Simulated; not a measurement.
Basis-set extrapolation for CH6FNSi (`NC(F)[SiH3]`) (PBE0-D4/def2-TZVP geometry, frozen core). Multiplicity 1, RHF reference.

```
                      def2-TZVPP   def2-QZVPP
                 HF  -484.262649  -484.280661
    MP2 correlation    -0.763906    -0.824432
CCSD(T) correlation    -0.829696      not run
```

Energies in hartree. Use E(X) = E(∞) + A·exp(−7.88·√X) for Hartree–Fock and E(X) = E(∞) + B·X^(−2.97) for correlation, with X = 3 and 4, and add CCSD(T) minus MP2 of the smaller set to the MP2 limit.

Question: What is the CCSD(T) energy at the basis-set limit?

Answer: HF limit: -484.280661 + (-0.018012) × 0.13774 = -484.28314. MP2 limit: -0.824432 + (-0.060526) × 0.74074 = -0.86927. Higher-order term: -0.829696 − (-0.763906) = -0.06579. Total: -485.21820 hartree, 79.0 kcal/mol below CCSD(T)/def2-TZVPP.

Wall times of runs on this molecule (10 atoms): PBE0-D4/def2-TZVPP single point, 4.2 s; PBE0-D4/def2-TZVP vibrational analysis, 2.5 min. They ran on 2 threads of Arm Neoverse V1. The hosts were shared with other jobs. The program was a development build.
